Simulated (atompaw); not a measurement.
Building the PAW (atompaw) potential for hafnium (Hf) (PBEsol, scalar-relativistic).

hafnium, PAW, made with atompaw 4.2.0.5 (PBEsol, scalar-relativistic). Core [Kr] 4d10, reference 4f13.5 5s2 5p6 5d2.5 6s2 6p0. Waves: 5s (bound): rc 1.60 bohr; 6s (bound): rc 1.65 bohr; 5p (bound): rc 2.20 bohr; 6p (bound, empty): rc 2.15 bohr; 5d (bound): rc 3.00 bohr; 5d channel at 2.15 Ry: rc 3.00 bohr; 4f (bound): rc 0.90 bohr; 4f channel at -0.7 Ry: rc 0.90 bohr. Local part: troulliermartins scheme with l = 4 at 0.5 Ry, radius 2.00 bohr. Core correction: smooth core density matched at 2.80 bohr. Augmentation charge: besselshape compensation charge, radius 2.95 bohr; PAW radius 3.00 bohr; waves and projectors: custom rrkj vanderbiltortho.

All-electron outer shells of the reference configuration (PBEsol, scalar-relativistic, ld1.x):

```tsv
shell	level (eV)	outermost node (bohr)	outermost maximum (bohr)
4p	-383.17	0.25	0.46
4d	-210.82	0.23	0.47
5s	-69.07	0.55	1.01
5p	-37.14	0.60	1.15
4f	-20.68	–	0.45
6s	-5.26	1.35	2.85
5d	-3.23	0.66	1.65
6p	-1.37	1.64	3.95
```

Calculated quality:

| Property | Result |
| --- | --- |
| Cutoffs needed | 260 Ry and over 300 Ry (the cutoffs (Ry, on a coarse ladder) from which the occupation-weighted sum of valence levels, in a spherical-Bessel basis at the reference potential, stays within 10 and 1 mRy of its value at 400 Ry) |
| Ghost test | no extra level below or beside the all-electron valence levels (s, p, d, f tested) (spherical-Bessel basis up to 400 Ry, 20 bohr box) |
| Lowest eigenvalue of the overlap operator | 0.04 (p channel) |
| Overlap eigenvalues printed by atompaw (projector basis) | 0.0935, 0.17, 1.65, 2.76, 24.4, 24.8, 590, 3.47e+06 |
| Share of each valence orbital outside the PAW sphere | 5s 0 %, 6s 58 %, 5p 0 %, 6p 87 %, 5d 23 %, 4f 0 % |

Generation and tests took about 41 s on one core of a shared server CPU.
